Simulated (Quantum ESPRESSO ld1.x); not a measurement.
The uranium ion U79+, configuration [Ne] 3s2 3p1 (the NIST ground configuration). Calculated with ld1.x of Quantum ESPRESSO 7.5: scalar-relativistic Kohn-Sham, LDA (Slater exchange, Perdew-Zunger correlation), spin-polarised, spherical densities, point nucleus; open shells are filled with parallel spins first.

Normalised radial functions P(r) = r R(r), r in bohr:

| r | 3s up | 3p up | 4s up |
|---|---|---|---|
| 0.00138 | 0.7496 | 0.0391 | 0.4712 |
| 0.00174 | 0.8525 | 0.0566 | 0.5356 |
| 0.002195 | 0.9578 | 0.0817 | 0.6013 |
| 0.002746 | 1.0555 | 0.1162 | 0.6620 |
| 0.003462 | 1.1427 | 0.1667 | 0.7157 |
| 0.004367 | 1.2015 | 0.2376 | 0.7509 |
| 0.005507 | 1.2121 | 0.3360 | 0.7550 |
| 0.006945 | 1.1496 | 0.4694 | 0.7121 |
| 0.008758 | 0.9859 | 0.6455 | 0.6044 |
| 0.01104 | 0.6947 | 0.8684 | 0.4153 |
| 0.01393 | 0.2610 | 1.1344 | 0.1363 |
| 0.01757 | -0.3029 | 1.4234 | -0.2227 |
| 0.02215 | -0.9373 | 1.6892 | -0.6190 |
| 0.02794 | -1.5167 | 1.8507 | -0.9650 |
| 0.03523 | -1.8488 | 1.7925 | -1.1278 |
| 0.04408 | -1.7284 | 1.4095 | -0.9727 |
| 0.05559 | -0.9998 | 0.5984 | -0.4062 |
| 0.0701 | 0.2881 | -0.5772 | 0.4789 |
| 0.08841 | 1.7715 | -1.8493 | 1.3155 |
| 0.1115 | 2.8536 | -2.7734 | 1.5375 |
| 0.1406 | 3.0372 | -2.9488 | 0.7418 |
| 0.1773 | 2.3258 | -2.3340 | -0.8134 |
| 0.2236 | 1.2661 | -1.3475 | -2.1423 |
| 0.282 | 0.4654 | -0.5382 | -2.3330 |
| 0.3557 | 0.1066 | -0.1375 | -1.5086 |
| 0.4485 | 0.0137 | -0.0202 | -0.5860 |
| 0.5656 | 0.0008 | -0.0015 | -0.1277 |
| 0.7133 | 0.0000 | 0.0000 | -0.0139 |

3s up: eigenvalue -11808.4 eV, 2 radial nodes at r = 0.0156, 0.0669 bohr, <r> = 0.138 bohr, 90 % of the charge inside 0.201 bohr. 3p up: eigenvalue -10757.4 eV, 1 radial node at r = 0.0630 bohr, <r> = 0.139 bohr, 90 % of the charge inside 0.206 bohr. 4s up (empty): eigenvalue -6296.7 eV, 3 radial nodes at r = 0.0153, 0.0622, 0.158 bohr, <r> = 0.256 bohr, 90 % of the charge inside 0.362 bohr.

Cost: the run behind this took 0.61 s of wall time on one thread (processor not recorded).
